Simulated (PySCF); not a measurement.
Computed with B3LYP-D3(BJ)/def2-TZVP // B3LYP-D3(BJ)/def2-SVP in PySCF. Isolated molecules, 0 K electronic values unless said otherwise. One relaxed conformer stands for a flexible species; it need not be the lowest. B3LYP has the VWN-RPA correlation part, as in Gaussian. Excitations are Tamm–Dancoff values on a coarser integration grid. The basis has no diffuse functions, so Rydberg states are missing or too high.

Reference species (SMILES): `CC[Si](C)(C)CC` (C–C–Si–C torsion 63°, C–Si–C–C torsion -57°) (neutral, multiplicity 1).

- S1 oscillator strength = 0.014
- S1 excitation (TDA) = 7.13 eV
- HOMO–LUMO gap = 8.01 eV

Changed species: `C([Si](C)(C)C)C` (C–C–Si–C torsion 60°) (1 of 4 CH3 replaced by C2H5; the reference has 2 of 4 CH3 replaced by C2H5).

Q: Predict the effect on the S1 oscillator strength, S1 excitation (TDA) and HOMO–LUMO gap.

A: the S1 oscillator strength stays essentially unchanged; the S1 excitation (TDA) rises by 0.13 eV, to 7.26 eV; the HOMO–LUMO gap rises by 0.14 eV, to 8.15 eV.
